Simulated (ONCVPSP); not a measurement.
radium (Ra): variants of one ONCV potential

Base potential:

radium (Ra), optimised norm-conserving Vanderbilt (ONCV), made with ONCVPSP 4.0.1 (PBE, scalar-relativistic). Core [Xe] 4f14 5d10, reference 6s2 6p6 7s1.75 7p0.25. Waves: 6s+7s: rc 2.90 bohr, ncon 4, nbas 8, qcut 3.3 1/bohr, 3 projectors, debl 0.5 Ha; 6p+7p: rc 3.50 bohr, ncon 3, nbas 7, qcut 5 1/bohr, 2 projectors; d scattering state at 0.46 Ha: rc 3.00 bohr, ncon 4, nbas 8, qcut 3.4 1/bohr, 2 projectors, debl 2.2 Ha. Local part: polynomial inside 1.95 bohr (lpopt 5, dvloc0 4 Ha). Core correction: Teter function, fcfact 3.75, rcfact 1.25.

In the d channel the program set the typed energies aside and used 0.050, 2.250 Ha.

All-electron outer shells of the reference configuration (PBE, scalar-relativistic, ld1.x):

| shell | level (eV) | outermost node (bohr) | outermost maximum (bohr) |
| --- | --- | --- | --- |
| 5d | -69.57 | 0.46 | 0.88 |
| 6s | -35.33 | 0.86 | 1.53 |
| 6p | -16.93 | 0.98 | 1.84 |
| 7s | -3.48 | 2.00 | 4.05 |
| 7p | -1.18 | 2.56 | 5.74 |

Cutoffs, loose and tight: the cutoffs (Ha) at which the residual kinetic energy of the hardest occupied pseudo-wave falls to 1 and 0.1 mHa per electron. They do not see the model core or the augmentation charge, which bear on the density cutoff. Test errors are all-electron minus pseudo excitation energies from the reference, over the configurations 6s2 6p6 7s2 7p0; 6s2 6p6 7s1 7p0; 6s2 6p6 7s0 7p0; 6s2 6p6 7s0 7p1. A dash means not determined; rows that change the core or the reference have their own tests.

```tsv
change	outcome	cutoff, loose	cutoff, tight	bound ghosts	GHOST(+) flags above zero	largest test error (meV)
base	generated, projector energies reset by the program	3.8 Ha	6.8 Ha	none	s	-3.8
s: ncon 3, nbas 7	generated, projector energies reset by the program	3.8 Ha	6.8 Ha	none	s	-3.8
s: rc 3.42	generated, projector energies reset by the program	3.8 Ha	6.8 Ha	none	none	-4.4
core correction Teter function, fcfact 3.75, rcfact 1.66	generated, projector energies reset by the program	3.8 Ha	6.8 Ha	none	s	-48
core correction Teter function, fcfact 2.4, rcfact 1.25	generated, projector energies reset by the program	3.8 Ha	6.8 Ha	none	s	-3.3
core correction polynomial model core, fcfact 0.45	generated, projector energies reset by the program	3.8 Ha	6.8 Ha	none	s	-6.4
```

(1) What comes out with this change to the base: s: qcut 4.7; p: qcut 7.2; d: qcut 4.9?

Answers

(1) outcome: failed: oncvpsp: lschvkbb ERROR 3 1 100. Cause: the bound-state solver with the separable projectors failed.

Timing: 7 timed runs behind this (1 unconverged or failed) lasted 3.2 to 9 s of wall time each (median 8.8 s), on one thread (processor not recorded).
